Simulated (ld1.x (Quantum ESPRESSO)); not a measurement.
Fm: RRKJ pseudisation with PBE, scalar-relativistic reference atom.

| Item | Value |
| --- | --- |
| Element | Fm (Z = 100) |
| Generator | ld1.x (Quantum ESPRESSO) 7.5 |
| Type | norm-conserving RRKJ (Kleinman–Bylander form) |
| Functional | PBE |
| Relativity | scalar-relativistic |
| Frozen core | [Xe] 4f14 |
| Valence charge | 32 |
| Reference configuration | 5d10 5f12 6s2 6p6 6d0 7s2 7p0 |
| Partial waves | 6s (bound): rc 1.90 bohr; 6p (bound): rc 2.50 bohr; 5f (bound): rc 1.15 bohr; 5d (bound): rc 0.95 bohr |
| Local potential | the d channel |
| Core correction | Bessel-smoothed model core inside 0.65 bohr |
| rho0 | 0.001 |

Occupied shells without a wave of their own: 7s. They enter only through the test configuration that unscreens the potential, and ld1.x also counts them in the model core charge.

All-electron outer shells of the reference configuration (PBE, scalar-relativistic, ld1.x):

```
shell  level (eV)  outermost node (bohr)  outermost maximum (bohr)
   5s     -437.24                   0.32                      0.54
   5p     -282.10                   0.36                      0.61
   5d     -136.49                   0.37                      0.68
   6s      -60.07                   0.66                      1.14
   6p      -24.90                   0.76                      1.39
   5f       -4.97                   0.37                      0.82
   7s       -4.05                   1.50                      3.18
   7p       -0.83                   2.00                      5.05
   6d       -0.50                   0.91                      2.45
```

Problem. Is a potential produced?

Solution. No. ld1.x (Quantum ESPRESSO) 7.5 stopped with "run_pseudo: Errors in PS-KS equation": the pseudo-atom solver did not find the valence states with the expected number of nodes, which is the usual sign of a ghost state. Before that it printed "Warning: n=2, l=0 expected 1 nodes, found 2".

Run time: the run behind this lasted 1.1 s of wall time on one thread (processor not recorded).
